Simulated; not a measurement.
Species: No3+. Configuration: [Rn] 5f13. Method: scalar-relativistic Kohn-Sham, exchange-only B88, spin-polarised, spherical densities, point nucleus; open shells are filled with parallel spins first (spin-orbit coupling, left out, can overturn this in heavy ions); computed with a radial shooting solver on a logarithmic mesh with Libxc functionals.

Unscreened Slater integrals over Kohn-Sham orbitals (hartree). They are taken over the spin-up orbitals.

F0(5f,5f): 0.90482
F2(5f,5f): 0.44826
F4(5f,5f): 0.29292
F6(5f,5f): 0.21525
F0(5f,6p): 0.68571
F2(5f,6p): 0.29139
G2(5f,6p): 0.17889
G4(5f,6p): 0.13343
F0(5f,6s): 0.80823
G3(5f,6s): 0.24273
F0(6p,6p): 0.59704
F2(6p,6p): 0.32665
F0(6p,6s): 0.65867
G1(6p,6s): 0.39600
F0(6s,6s): 0.75533

Derived for the open shells (J is the average intra-shell exchange parameter used in DFT+U). 5f: F4/F2 = 0.653, F6/F2 = 0.480, J = (286 F2 + 195 F4 + 250 F6)/6435 = 0.03716 hartree.

The calculation behind this took 0.46 s (wall time) on one thread (processor not recorded).
